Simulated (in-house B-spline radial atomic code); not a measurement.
The berkelium ion Bk⁴⁺: [Rn] 5f7

Level of theory: Dirac-Kohn-Sham HSE06, spherical fractional occupations, exact exchange averaged over the configuration, Fermi nucleus of rms radius 5.81532 fm; calculated with a radial B-spline atomic code at the basis-set limit.

Z_r = [3n² - l(l+1)]/(2<r>); Z_e = n√(-2ε); the last column is Slater's effective charge. Values are occupation-weighted means over j. An effective charge above Z reflects the relativistic contraction of the inner shells.

```
shell  electrons   ε (eV)  <r> (bohr)     Z_r    Z_e  Slater
   1s          2  -131960      0.0126  119.01  98.48   96.70
   2s          2   -25241     0.05202  115.34  86.14   92.85
   2p          6   -21071     0.04907  101.90  78.71   92.85
   3s          2  -6535.8      0.1357   99.45  65.75   85.75
   3p          6    -5368      0.1401   89.21  59.59   85.75
   3d         10  -4228.8      0.1295   81.08  52.89   75.85
   4s          2  -1761.9      0.2936   81.75  45.52   69.25
   4p          6  -1373.4      0.3159   72.81  40.19   69.25
   4d         10  -950.36      0.3297   63.70  33.43   57.85
   4f         14  -544.47      0.3218   55.94  25.30   46.45
   5s          2  -439.06      0.6027   62.22  28.40   39.35
   5p          6  -313.32      0.6749   54.08  23.99   39.35
   5d         10  -171.54      0.7875   43.81  17.75   25.85
   6s          2  -99.625       1.304   41.42  16.24   13.30
   6p          6  -67.056       1.567   33.83  13.32   13.30
   5f          7  -49.079       1.112   28.33   9.50   16.90
```

The least bound orbital is 5f7/2 at -48.36 eV, while the most diffuse is 6p3/2 (<r> = 1.636 bohr against 1.123 bohr): energy order and size order differ.

Spin-orbit splittings of the orbital energies (j = l + 1/2 above j = l - 1/2 when positive): 2p 4997 eV, 3p 1170 eV, 3d 229.5 eV, 4p 314.1 eV, 4d 56.75 eV, 4f 15.39 eV, 5p 78.91 eV, 5d 11.91 eV, 6p 14.24 eV, 5f 1.675 eV.

For the 1s electron the small component carries 14.4 % of the norm, the zero-frequency Breit interaction raises the level by 616.5 eV, self-energy by 436.3 eV, and vacuum polarisation lowers it by 118 eV.

The density falls to 0.001 bohr⁻³ at 3.261 bohr; Σ<r²> = 45.753 bohr² gives, by the non-relativistic formula and without the paramagnetism of open shells, a Langevin diamagnetic susceptibility of -36.24×10⁻⁶ cm³/mol.

Run time: the run behind this took 6.1 s (wall time) on one thread (processor not recorded).
